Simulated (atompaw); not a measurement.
**How hard is this W (Z = 74) PAW (atompaw) potential?**

atompaw 4.2.0.5 input, output lines left out:

```
W 74
LDA-PW scalarrelativistic loggrid 2001 logderivrange -5 5 251
6 6 5 4 0 0
6 0 1
6 1 0
5 2 5
0 0 0
c
c
c
c
c
v
c
c
c
v
v
c
c
v
c
3
2.85 2.05 2.80 2.60
y
4.75
n
n
y
1.7
n
y
0.15
y
0.65
n
custom polynom2 7 10 vanderbiltortho sinc
4 0 troulliermartins
2.80
2.80
2.10
2.10
2.25
2.25
2.85
2.85
```

The pseudo-atom Hamiltonian at the reference potential is diagonalised in spherical Bessel functions j_l(qr) that vanish at 20 bohr, with q² up to the cutoff. All-electron valence levels (Ry): 6s -0.3942, 5p -3.0572, 6p -0.0918, 5d -0.2586.

Question: How do the lowest levels (Ry) of each channel move with the cutoff, and are there ghosts?

Answer:

| cutoff (Ry) | s #1 | s #2 | p #1 | p #2 | d #1 | d #2 | f #1 | Σ f·Δε (mRy) |
| --- | --- | --- | --- | --- | --- | --- | --- | --- |
| 8 | -0.3936 | 0.0044 | -2.6807 | -0.0710 | -0.1819 | 0.0621 | 0.1085 | 2643.3 |
| 12 | -0.3940 | 0.0044 | -3.0012 | -0.0882 | -0.2541 | 0.0605 | 0.1085 | 358.9 |
| 18 | -0.3941 | 0.0044 | -3.0558 | -0.0917 | -0.2579 | 0.0604 | 0.1085 | 12.3 |
| 25 | -0.3941 | 0.0044 | -3.0571 | -0.0918 | -0.2584 | 0.0604 | 0.1085 | 1.9 |
| 30 | -0.3942 | 0.0044 | -3.0571 | -0.0918 | -0.2585 | 0.0604 | 0.1085 | 1.2 |
| 40 | -0.3942 | 0.0044 | -3.0571 | -0.0918 | -0.2585 | 0.0604 | 0.1085 | 1.1 |
| 50 | -0.3942 | 0.0044 | -3.0571 | -0.0918 | -0.2585 | 0.0604 | 0.1085 | 1.0 |
| 60 | -0.3942 | 0.0044 | -3.0572 | -0.0918 | -0.2586 | 0.0604 | 0.1085 | 0.5 |
| 400 | -0.3942 | 0.0044 | -3.0572 | -0.0918 | -0.2586 | 0.0604 | 0.1085 | 0.0 |

Result: no extra level below or beside the all-electron valence levels (s, p, d, f tested); 10 mRy is reached at 21 Ry and 1 mRy at 50 Ry.

Time and hardware: the atompaw run behind this took 29 s (wall time) on one thread (processor not recorded).
